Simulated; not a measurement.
`[SiH3]N[CH2][GeH3]` and `C=CCN[SiH3]` differ in one atom or group.

PBE0-D4/def2-TZVP geometries, multiplicity 1. Each molecule was computed in one conformer, which needn't be the lowest.

Scalar relativity is left out up to krypton.

```tsv
property	`[SiH3]N[CH2][GeH3]`
LUMO energy (PBE0/def2-TZVPP) / eV	0.24
size of the dipole moment (ωB97M-V/def2-TZVPP) / D	0.79
HOMO energy (PBE0/def2-TZVPP) / eV	-6.74
HOMO–LUMO gap (PBE0/def2-TZVPP) / eV	6.98
LUMO energy (PBE/def2-TZVPP) / eV	-0.59
HOMO–LUMO gap (ωB97M-V/def2-TZVPP) / eV	10.83
```

(1) What does the change do to each property? (An estimate is asked.)

## Answers

(1) Computed: 
| property | `C=CCN[SiH3]` | shift |
| --- | --- | --- |
| LUMO energy (PBE0/def2-TZVPP) / eV | 0.02 | -0.22 |
| size of the dipole moment (ωB97M-V/def2-TZVPP) / D | 1.02 | 0.23 |
| HOMO energy (PBE0/def2-TZVPP) / eV | -6.84 | -0.10 |
| HOMO–LUMO gap (PBE0/def2-TZVPP) / eV | 6.86 | -0.12 |
| LUMO energy (PBE/def2-TZVPP) / eV | -0.99 | -0.40 |
| HOMO–LUMO gap (ωB97M-V/def2-TZVPP) / eV | 11.04 | 0.21 |

With PBE0 the HOMO falls by 0.10 eV and the LUMO falls by 0.22 eV, so the gap narrows by about 0.12 eV. PBE moves the HOMO by -0.07 eV and ωB97M-V by -0.12 eV. The zero-point energy changes by 53.8 kJ/mol with +3 modes. Dipoles are sizes alone; their direction can turn.

Positive LUMOs are unbound, so they and the gaps depend on the basis.

Wall times of runs on species here (13 to 14 atoms): PBE0-D4/def2-TZVPP single point (2 runs), 4.2 to 4.4 s each; B97M-V/def2-TZVPP single point (2 runs), 6.5 to 13 s each; PBE0-D4/def2-TZVP relaxation (2 runs), 52 to 67 s each; PBE0-D4/def2-TZVP vibrational analysis (2 runs), 2.3 to 4.2 min each. They ran on 4 threads of Arm Neoverse V1 (where recorded). Some hosts were shared, and the program was a development build.
